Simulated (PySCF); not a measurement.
CH₃O₃Re, triplet, geometry from GFN2-xTB (such geometries of metal compounds can be far from the true shape) (the multiplicity is a formal guess) (core potentials on Re); PySCF with SCAN/def2-SV(P).

This input is right and runs as meant.

Input for PySCF:
```python
from pyscf import gto, scf, dft

mol = gto.Mole()
mol.atom = '''
    Re    0.03195556   -0.12053854   -0.12344557
    O     1.45767432    0.66095690   -0.56814494
    O     0.67911733   -0.77031636    1.40556728
    O    -1.41120364   -0.68482651   -0.69523628
    C    -0.86361665    1.61668092    0.84836389
    H    -0.07912932    2.16611947    1.36614474
    H    -1.60794345    1.27507451    1.56674822
    H    -1.33259851    2.25259882    0.09785253
'''
mol.basis = 'def2-sv(p)'
mol.ecp = {'Re': 'def2-sv(p)'}
mol.spin = 2
mol.verbose = 4
mol.build()

mf = dft.UKS(mol)
mf.xc = 'scan'
mf.kernel()
mf.analyze()
```

It converges to -343.53299 Eh.

Edit:
```diff
 mol.basis = 'def2-sv(p)'
-mol.ecp = {'Re': 'def2-sv(p)'}
 mol.spin = 2
```

Task: What does the program do after this edit?

Result: The core potential that belongs to the basis was left out. The run ends without an error, but with the wrong result: -2751.21579 Eh against -343.53299 Eh for the correct input (-2407.68 Eh). Signs: nuclear repulsion 794.47 Eh in place of 225.46 Eh; electrons (alpha, beta) 55, 53 in place of 25, 23; <S^2> 2.01 in place of 2.02.

Edit:
```diff
 mol.spin = 2
+mol.max_memory = 4
 mol.build()
```

Task: Predict the outcome of the edited job.

Result: max_memory was typed in GB, but PySCF reads MB. The program accepts it and gives the same energy as the correct input, -343.53299 Eh, so here the slip does no harm.

Edit:
```diff
-    H    -0.07912932    2.16611947    1.36614474
```

Task: Predict the outcome of the edited job.

Result: The line of atom 6 (H) was lost. The program stops before any SCF cycle: `RuntimeError: Electron number 47 and spin 2 are not consistent`.

Edit:
```diff
 mf = dft.UKS(mol)
-mf.xc = 'scan'
+mf.functional = 'scan'
 mf.kernel()
```

Task: What happens when this is run?

Result: The functional was set on a name that is no attribute, so the default LDA ran. The run ends without an error, but with the wrong result: -341.52237 Eh against -343.53299 Eh for the correct input (2.01 Eh). Signs: functional in use LDA,VWN in place of scan; <S^2> 2.01 in place of 2.02.
